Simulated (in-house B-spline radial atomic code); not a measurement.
Orbital energies and mean radii along the 27-electron series, configuration 1s2 2s2 2p6 3s2 3p6 3d3/2(4) 3d5/2(5). The effective charge is n√(-2ε), a non-relativistic measure. Computed with a B-spline radial code for spherical atoms: Dirac-Hartree-Fock, jj configuration that fills j = l - 1/2 first, finite nuclei.

For ions that NIST doesn't list, the configuration is carried over from the isoelectronic series.

```json
{"ion": "Bk70+", "Z": "97", "energy of 3d5/2 (Eh)": "-319.34", "mean radius of 3d5/2 (bohr)": "0.12637", "energy of 2s1/2 (Eh)": "-1112.69", "mean radius of 2s1/2 (bohr)": "0.051846", "energy of 2p1/2 (Eh)": "-1081.29", "mean radius of 2p1/2 (bohr)": "0.041689", "effective charge of 3d5/2": "75.817"}
{"ion": "Cf71+", "Z": "98", "energy of 3d5/2 (Eh)": "-327.89", "mean radius of 3d5/2 (bohr)": "0.12481", "energy of 2s1/2 (Eh)": "-1145.05", "mean radius of 2s1/2 (bohr)": "0.050988", "energy of 2p1/2 (Eh)": "-1113.11", "mean radius of 2p1/2 (bohr)": "0.040927", "effective charge of 3d5/2": "76.825"}
{"ion": "Es72+", "Z": "99", "energy of 3d5/2 (Eh)": "-336.56", "mean radius of 3d5/2 (bohr)": "0.12328", "energy of 2s1/2 (Eh)": "-1178.19", "mean radius of 2s1/2 (bohr)": "0.050143", "energy of 2p1/2 (Eh)": "-1145.71", "mean radius of 2p1/2 (bohr)": "0.040175", "effective charge of 3d5/2": "77.833"}
{"ion": "Fm73+", "Z": "100", "energy of 3d5/2 (Eh)": "-345.33", "mean radius of 3d5/2 (bohr)": "0.1218", "energy of 2s1/2 (Eh)": "-1212.11", "mean radius of 2s1/2 (bohr)": "0.049311", "energy of 2p1/2 (Eh)": "-1179.11", "mean radius of 2p1/2 (bohr)": "0.039433", "effective charge of 3d5/2": "78.842"}
{"ion": "Md74+", "Z": "101", "energy of 3d5/2 (Eh)": "-354.22", "mean radius of 3d5/2 (bohr)": "0.12034", "energy of 2s1/2 (Eh)": "-1246.86", "mean radius of 2s1/2 (bohr)": "0.04849", "energy of 2p1/2 (Eh)": "-1213.34", "mean radius of 2p1/2 (bohr)": "0.038701", "effective charge of 3d5/2": "79.85"}
{"ion": "No75+", "Z": "102", "energy of 3d5/2 (Eh)": "?", "mean radius of 3d5/2 (bohr)": "?", "energy of 2s1/2 (Eh)": "?", "mean radius of 2s1/2 (bohr)": "?", "energy of 2p1/2 (Eh)": "?", "mean radius of 2p1/2 (bohr)": "?", "effective charge of 3d5/2": "?"}
{"ion": "Lr76+", "Z": "103", "energy of 3d5/2 (Eh)": "-372.34", "mean radius of 3d5/2 (bohr)": "0.11754", "energy of 2s1/2 (Eh)": "-1318.9", "mean radius of 2s1/2 (bohr)": "0.046885", "energy of 2p1/2 (Eh)": "-1284.41", "mean radius of 2p1/2 (bohr)": "0.037265", "effective charge of 3d5/2": "81.867"}
{"ion": "Rf77+", "Z": "104", "energy of 3d5/2 (Eh)": "?", "mean radius of 3d5/2 (bohr)": "?", "energy of 2s1/2 (Eh)": "?", "mean radius of 2s1/2 (bohr)": "?", "energy of 2p1/2 (Eh)": "?", "mean radius of 2p1/2 (bohr)": "?", "effective charge of 3d5/2": "?"}
{"ion": "Db78+", "Z": "105", "energy of 3d5/2 (Eh)": "-390.92", "mean radius of 3d5/2 (bohr)": "0.11485", "energy of 2s1/2 (Eh)": "-1394.6", "mean radius of 2s1/2 (bohr)": "0.045321", "energy of 2p1/2 (Eh)": "-1359.18", "mean radius of 2p1/2 (bohr)": "0.035861", "effective charge of 3d5/2": "83.884"}
{"ion": "Sg79+", "Z": "106", "energy of 3d5/2 (Eh)": "-400.37", "mean radius of 3d5/2 (bohr)": "0.11355", "energy of 2s1/2 (Eh)": "-1433.89", "mean radius of 2s1/2 (bohr)": "0.044554", "energy of 2p1/2 (Eh)": "-1398.05", "mean radius of 2p1/2 (bohr)": "0.035171", "effective charge of 3d5/2": "84.892"}
{"ion": "Bh80+", "Z": "107", "energy of 3d5/2 (Eh)": "-409.94", "mean radius of 3d5/2 (bohr)": "0.11228", "energy of 2s1/2 (Eh)": "-1474.19", "mean radius of 2s1/2 (bohr)": "0.043797", "energy of 2p1/2 (Eh)": "-1437.95", "mean radius of 2p1/2 (bohr)": "0.034488", "effective charge of 3d5/2": "85.901"}
{"ion": "Hs81+", "Z": "108", "energy of 3d5/2 (Eh)": "-419.63", "mean radius of 3d5/2 (bohr)": "0.11104", "energy of 2s1/2 (Eh)": "-1515.55", "mean radius of 2s1/2 (bohr)": "0.043049", "energy of 2p1/2 (Eh)": "-1478.95", "mean radius of 2p1/2 (bohr)": "0.033812", "effective charge of 3d5/2": "86.91"}
{"ion": "Mt82+", "Z": "109", "energy of 3d5/2 (Eh)": "-429.43", "mean radius of 3d5/2 (bohr)": "0.10983", "energy of 2s1/2 (Eh)": "-1557.9", "mean radius of 2s1/2 (bohr)": "0.042312", "energy of 2p1/2 (Eh)": "-1521.07", "mean radius of 2p1/2 (bohr)": "0.033143", "effective charge of 3d5/2": "87.919"}
{"ion": "Ds83+", "Z": "110", "energy of 3d5/2 (Eh)": "-439.34", "mean radius of 3d5/2 (bohr)": "0.10863", "energy of 2s1/2 (Eh)": "-1601.4", "mean radius of 2s1/2 (bohr)": "0.041583", "energy of 2p1/2 (Eh)": "-1564.37", "mean radius of 2p1/2 (bohr)": "0.03248", "effective charge of 3d5/2": "88.928"}
{"ion": "Rg84+", "Z": "111", "energy of 3d5/2 (Eh)": "-449.37", "mean radius of 3d5/2 (bohr)": "0.10747", "energy of 2s1/2 (Eh)": "-1646.12", "mean radius of 2s1/2 (bohr)": "0.040861", "energy of 2p1/2 (Eh)": "-1608.93", "mean radius of 2p1/2 (bohr)": "0.031822", "effective charge of 3d5/2": "89.937"}
{"ion": "Cn85+", "Z": "112", "energy of 3d5/2 (Eh)": "?", "mean radius of 3d5/2 (bohr)": "?", "energy of 2s1/2 (Eh)": "?", "mean radius of 2s1/2 (bohr)": "?", "energy of 2p1/2 (Eh)": "?", "mean radius of 2p1/2 (bohr)": "?", "effective charge of 3d5/2": "?"}
{"ion": "Fl87+", "Z": "114", "energy of 3d5/2 (Eh)": "-480.13", "mean radius of 3d5/2 (bohr)": "0.10411", "energy of 2s1/2 (Eh)": "-1787.66", "mean radius of 2s1/2 (bohr)": "0.038743", "energy of 2p1/2 (Eh)": "-1750.64", "mean radius of 2p1/2 (bohr)": "0.029878", "effective charge of 3d5/2": "92.964"}
{"ion": "Mc88+", "Z": "115", "energy of 3d5/2 (Eh)": "-490.61", "mean radius of 3d5/2 (bohr)": "0.10303", "energy of 2s1/2 (Eh)": "-1837.55", "mean radius of 2s1/2 (bohr)": "0.038051", "energy of 2p1/2 (Eh)": "-1800.8", "mean radius of 2p1/2 (bohr)": "0.029239", "effective charge of 3d5/2": "93.973"}
{"ion": "Lv89+", "Z": "116", "energy of 3d5/2 (Eh)": "-501.21", "mean radius of 3d5/2 (bohr)": "0.10198", "energy of 2s1/2 (Eh)": "-1888.81", "mean radius of 2s1/2 (bohr)": "0.037366", "energy of 2p1/2 (Eh)": "-1852.55", "mean radius of 2p1/2 (bohr)": "0.028604", "effective charge of 3d5/2": "94.983"}
{"ion": "Ts90+", "Z": "117", "energy of 3d5/2 (Eh)": "-511.92", "mean radius of 3d5/2 (bohr)": "0.10094", "energy of 2s1/2 (Eh)": "-1941.61", "mean radius of 2s1/2 (bohr)": "0.036688", "energy of 2p1/2 (Eh)": "-1905.98", "mean radius of 2p1/2 (bohr)": "0.027973", "effective charge of 3d5/2": "95.992"}
{"ion": "Og91+", "Z": "118", "energy of 3d5/2 (Eh)": "-522.74", "mean radius of 3d5/2 (bohr)": "0.099929", "energy of 2s1/2 (Eh)": "-1995.97", "mean radius of 2s1/2 (bohr)": "0.036016", "energy of 2p1/2 (Eh)": "-1961.2", "mean radius of 2p1/2 (bohr)": "0.027344", "effective charge of 3d5/2": "97.002"}
```

(1) Fill in the row of No75+.

(2) Fill in the row of Rf77+.

(3) Fill in the row of Cn85+.

(4) How does the screening of 3d5/2 change?

Results:

(1) energy of 3d5/2 (Eh): -363.23; mean radius of 3d5/2 (bohr): 0.11892; energy of 2s1/2 (Eh): -1282.46; mean radius of 2s1/2 (bohr): 0.047681; energy of 2p1/2 (Eh): -1248.43; mean radius of 2p1/2 (bohr): 0.037978; effective charge of 3d5/2: 80.858.

(2) energy of 3d5/2 (Eh): -381.57; mean radius of 3d5/2 (bohr): 0.11618; energy of 2s1/2 (Eh): -1356.28; mean radius of 2s1/2 (bohr): 0.046098; energy of 2p1/2 (Eh): -1321.31; mean radius of 2p1/2 (bohr): 0.036559; effective charge of 3d5/2: 82.875.

(3) energy of 3d5/2 (Eh): -459.51; mean radius of 3d5/2 (bohr): 0.10632; energy of 2s1/2 (Eh): -1692.02; mean radius of 2s1/2 (bohr): 0.040147; energy of 2p1/2 (Eh): -1654.78; mean radius of 2p1/2 (bohr): 0.031169; effective charge of 3d5/2: 90.946.

(4) Z less the effective charge goes from 21.18 at Z = 97 to 21.00 at Z = 118.

Timing: 21 timed runs behind this took 0.22 to 0.84 s of wall time each (median 0.34 s), on one thread (processor not recorded).
